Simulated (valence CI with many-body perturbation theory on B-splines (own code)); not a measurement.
**E1 transitions of Ds28+**

Method: relativistic CI+MBPT: four valence electrons over a frozen Dirac-Fock core [Xe] 4f14 5d10, a basis of 8 s, 8 p, 9 d, 9 f, 6 g, 3 h, 2 i functions for each j, with the one-electron correlation potential Σ1 (screened to all orders), the two-electron term Σ2, the three-electron term Σ3, Breit, model QED; selected single and double excitations, second order for the rest, scaled by the run's own slope (own B-spline code, finite nucleus).

No measured spectrum was set against this ion. As an estimate, large intervals hold to a few tenths of a per cent, small ones and those within an open d or f shell to about a per cent. Core correlation moves these levels by up to 20000 cm⁻¹, and in measured spectra 5 to 20 % of such shifts remained as error; rates that hang on mixing are uncertain with them. The start configuration was taken from a lighter ion of the sequence.

Lines 1 to 50 of 202 in falling wavelength, among levels below 133660 cm⁻¹, chosen from the strongest by gf and those to the six lowest levels. Wavelengths and rates use the calculated energies. Electric multipoles are in the length gauge, E1 and E2 with the static RPA response of the core. Weak lines are less certain than strong ones. Lines between different terms over intervals too small for the method are left out, as are lines whose strength nearly cancels. Where a level lies close to another of its J and parity, the split of strength between their lines is uncertain. The highest levels of a list are the least certain.

Levels are named by their leading jj configuration (3d3/2^4 stands for four electrons in 3d with j = 3/2), which in mixed levels can hold well under half, so a name can repeat and another be missing. Letters in brackets count levels of one name in rising energy.

| λ vac (Å) | Upper | Lower | A (s⁻¹) | log gf | Branch % |
| --- | --- | --- | --- | --- | --- |
| 22800 | (5f5/2^2 5f7/2 6s) J=2 [d] | (5f5/2^2 5f7/2^2) J=2 [a] | 8.87e+00 | -5.46 | 0.0 |
| 21180 | (5f5/2^2 5f7/2 6s) J=3 [d] | (5f5/2^3 5f7/2) J=3 [c] | 4.74e+00 | -5.65 | 0.0 |
| 16730 | (5f5/2^3 5f7/2) J=3 [c] | (5f5/2^2 5f7/2 6s) J=3 [c] | 8.30e+00 | -5.61 | 0.1 |
| 16540 | (5f5/2^2 5f7/2 6s) J=5 [c] | (5f5/2^3 5f7/2) J=6 [b] | 1.74e+01 | -5.11 | 0.1 |
| 11890 | (5f5/2^2 5f7/2 6s) J=1 [a] | (5f5/2^2 6s^2) J=2 | 3.63e+01 | -5.64 | 0.2 |
| 11830 | (5f5/2^2 5f7/2 6s) J=4 [b] | (5f5/2^3 5f7/2) J=4 [b] | 4.56e+01 | -5.07 | 0.1 |
| 9651 | (5f5/2^2 5f7/2 6s) J=2 [b] | (5f5/2^2 6s^2) J=2 | 5.59e+01 | -5.41 | 0.1 |
| 9206 | (5f5/2^2 5f7/2 6s) J=2 [d] | (5f5/2^3 5f7/2) J=2 [c] | 4.07e+01 | -5.59 | 0.0 |
| 8825 | (5f5/2^3 5f7/2) J=3 [c] | (5f5/2^2 5f7/2 6s) J=4 [c] | 7.62e+01 | -5.21 | 0.8 |
| 8585 | (5f5/2^3 5f7/2) J=6 [b] | (5f5/2^2 5f7/2 6s) J=6 [b] | 2.87e+01 | -5.38 | 0.2 |
| 8430 | (5f5/2^2 5f7/2 6s) J=5 [c] | (5f5/2^3 5f7/2) J=4 [c] | 6.22e+01 | -5.14 | 0.2 |
| 8422 | (5f5/2^3 5f7/2) J=1 [b] | (5f5/2^2 5f7/2 6s) J=2 [a] | 1.16e+02 | -5.43 | 2.2 |
| 8280 | (5f5/2^3 5f7/2) J=2 [c] | (5f5/2^2 5f7/2 6s) J=3 [b] | 7.29e+01 | -5.43 | 0.4 |
| 8130 | (5f5/2^2 5f7/2 6s) J=4 [c] | (5f5/2^3 5f7/2) J=4 [b] | 2.41e+01 | -5.67 | 0.1 |
| 7940 | (5f5/2^3 5f7/2) J=3 [c] | (5f5/2^2 5f7/2 6s) J=3 [b] | 4.63e+01 | -5.51 | 0.5 |
| 7639 | (5f5/2^2 5f7/2 6s) J=5 [d] | (5f5/2^3 5f7/2) J=5 [c] | 1.07e+02 | -4.99 | 0.4 |
| 7040 | (5f5/2^3 5f7/2) J=2 [c] | (5f5/2^2 5f7/2 6s) J=2 [b] | 1.22e+02 | -5.34 | 0.6 |
| 6997 | (5f5/2^2 5f7/2^2) J=4 | (5f5/2^2 5f7/2 6s) J=4 [c] | 3.24e+01 | -5.67 | 0.2 |
| 6936 | (5f5/2^2 5f7/2 6s) J=6 [c] | (5f5/2^2 5f7/2^2) J=6 | 4.19e+01 | -5.41 | 0.3 |
| 6769 | (5f5/2^2 5f7/2 6s) J=5 [c] | (5f5/2^2 5f7/2^2) J=6 | 2.91e+01 | -5.66 | 0.1 |
| 6768 | (5f5/2^3 6s) J=4 | (5f5/2^4) J=4 | 6.31e+01 | -5.41 | 100.0 |
| 6637 | (5f5/2^2 5f7/2 6s) J=3 [d] | (5f5/2^3 5f7/2) J=4 [c] | 1.25e+02 | -5.24 | 0.2 |
| 6619 | (5f5/2^3 5f7/2) J=4 [c] | (5f5/2^2 5f7/2 6s) J=5 [b] | 1.61e+02 | -5.02 | 2.7 |
| 6589 | (5f5/2^3 5f7/2) J=3 [c] | (5f5/2^2 5f7/2 6s) J=4 [b] | 4.50e+02 | -4.69 | 4.7 |
| 6501 | (5f5/2^2 5f7/2 6s) J=5 [d] | (5f5/2^3 5f7/2) J=6 [b] | 6.19e+01 | -5.36 | 0.2 |
| 5949 | (5f5/2^4) J=0 | (5f5/2^3 6s) J=1 | 6.54e+01 | -6.46 | 97.9 |
| 5664 | (5f5/2^2 5f7/2 6s) J=3 [c] | (5f5/2^3 5f7/2) J=4 [b] | 1.18e+03 | -4.40 | 1.8 |
| 5405 | (5f5/2^3 5f7/2) J=1 [a] | (5f5/2^3 6s) J=1 | 3.69e+01 | -6.31 | 2.2 |
| 5234 | (5f5/2^2 5f7/2 6s) J=3 [c] | (5f5/2^2 6s^2) J=2 | 1.26e+02 | -5.44 | 0.2 |
| 5200 | (5f5/2^3 5f7/2) J=5 [a] | (5f5/2^3 6s) J=5 | 2.72e+01 | -5.92 | 0.7 |
| 5197 | (5f5/2^2 5f7/2 6s) J=2 [a] | (5f5/2^3 5f7/2) J=3 [b] | 4.75e+02 | -5.02 | 16.6 |
| 5143 | (5f5/2^2 5f7/2^2) J=3 | (5f5/2^2 5f7/2 6s) J=3 [b] | 1.52e+02 | -5.37 | 0.6 |
| 4963 | (5f5/2^2 5f7/2 6s) J=3 [a] | (5f5/2^3 5f7/2) J=3 [b] | 5.02e+02 | -4.89 | 2.1 |
| 4835 | (5f5/2^2 5f7/2^2) J=2 [a] | (5f5/2^2 5f7/2 6s) J=2 [b] | 1.40e+02 | -5.61 | 1.2 |
| 4834 | (5f5/2^2 5f7/2^2) J=5 | (5f5/2^2 5f7/2 6s) J=4 [b] | 9.03e+01 | -5.46 | 0.8 |
| 4825 | (5f5/2^3 5f7/2) J=4 [c] | (5f5/2^2 5f7/2 6s) J=4 [a] | 7.88e+01 | -5.61 | 1.3 |
| 4779 | (5f5/2^3 5f7/2) J=6 [b] | (5f5/2^2 5f7/2 6s) J=5 [b] | 5.56e+01 | -5.61 | 0.5 |
| 4717 | (5f5/2^2 5f7/2 6s) J=5 [d] | (5f5/2^3 5f7/2) J=4 [c] | 5.65e+02 | -4.68 | 1.9 |
| 4712 | (5f5/2^2 5f7/2 6s) J=2 [a] | (5f5/2^3 5f7/2) J=2 [a] | 3.17e+02 | -5.28 | 11.1 |
| 4513 | (5f5/2^2 5f7/2 6s) J=2 [a] | (5f5/2^3 5f7/2) J=3 [a] | 1.69e+02 | -5.59 | 5.9 |
| 4431 | (5f5/2^2 5f7/2 6s) J=4 [c] | (5f5/2^3 5f7/2) J=5 [b] | 2.00e+02 | -5.28 | 0.6 |
| 4375 | (5f5/2^3 5f7/2) J=3 [b] | (5f5/2^3 6s) J=2 [a] | 1.87e+02 | -5.43 | 4.5 |
| 4307 | (5f5/2^3 5f7/2) J=5 [c] | (5f5/2^2 5f7/2 6s) J=5 [b] | 1.53e+02 | -5.33 | 1.2 |
| 4280 | (5f5/2^3 6s) J=1 | (5f5/2^4) J=2 | 5.34e+03 | -4.36 | 100.0 |
| 4148 | (5f5/2^2 5f7/2 6s) J=5 [d] | (5f5/2^2 5f7/2^2) J=6 | 2.07e+02 | -5.23 | 0.7 |
| 4114 | (5f5/2^2 5f7/2^2) J=8 | (5f5/2^2 5f7/2 6s) J=7 [a] | 6.22e+01 | -5.57 | 1.8 |
| 4086 | (5f5/2^2 5f7/2 6s) J=4 [b] | (5f5/2^2 6s^2) J=4 | 1.51e+02 | -5.47 | 0.2 |
| 3989 | (5f5/2^2 5f7/2 6s) J=1 [a] | (5f5/2^3 5f7/2) J=2 [b] | 5.21e+02 | -5.43 | 2.2 |
| 3976 | (5f5/2^2 5f7/2 6s) J=5 [c] | (5f5/2^3 5f7/2) J=4 [b] | 1.95e+03 | -4.29 | 5.7 |
| 3866 | (5f5/2^3 5f7/2) J=2 [a] | (5f5/2^3 6s) J=1 | 9.66e+02 | -4.97 | 35.3 |

(1) How does gf follow from A for the line at 16540 Å?

Answers

(1) gf = 1.4992 × (2J+1)_upper × A / σ², with σ = 6046 cm⁻¹ and 2J+1 = 11: gf = 7.83e-06.

The run behind this took 8.1 min of wall time on one thread of Intel Xeon at 2.3 GHz. The host was shared with other jobs, which can slow a run.
